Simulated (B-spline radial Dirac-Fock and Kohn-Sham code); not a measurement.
## Scattering functions of Ra⁴⁶⁺

System: radium as Ra⁴⁶⁺, configuration [Kr] 4d6.

These are calculated numbers from a radial finite-basis atomic code; the model is configuration-average Dirac-Fock orbitals. f₀ is the Fourier transform of the spherical electron density, S the Waller-Hartree incoherent function, and s = sin θ/λ. The electron scattering factor follows from the Mott-Bethe formula f_e = 0.023934 Å⁻¹·(Z − f₀)/s².

```
s (Å⁻¹)      f₀       S  f_e (Å)
      0  42.000   0.000        –
   0.07  41.919   0.069  225.081
   0.08  41.895   0.091  172.420
    0.1  41.835   0.141  110.490
   0.13  41.722   0.238   65.539
   0.16  41.581   0.359   43.398
    0.2  41.348   0.556   27.914
   0.25  40.988   0.859   18.003
    0.3  40.556   1.220   12.617
   0.38  39.723   1.906    8.002
   0.47  38.601   2.811    5.352
   0.58  37.008   4.058    3.628
   0.72  34.724   5.779    2.460
    0.9  31.571   8.053    1.667
   1.12  27.740  10.735    1.150
   1.39  23.550  13.742    0.798
   1.72  19.573  16.982    0.554
   2.14  16.154  20.451    0.375
   2.66  13.329  23.787    0.253
    3.3  10.548  26.864    0.170
    4.1   7.767  29.823    0.114
   5.09   5.742  32.596    0.076
   6.32   4.629  35.062    0.050
```

f₀ starts at the number of electrons, 42, and has fallen to half at s ≈ 1.60 Å⁻¹. The sum of ⟨r²⟩ over the electrons is 2.241 bohr². For an ion f_e diverges as s goes to zero, because of the net charge.
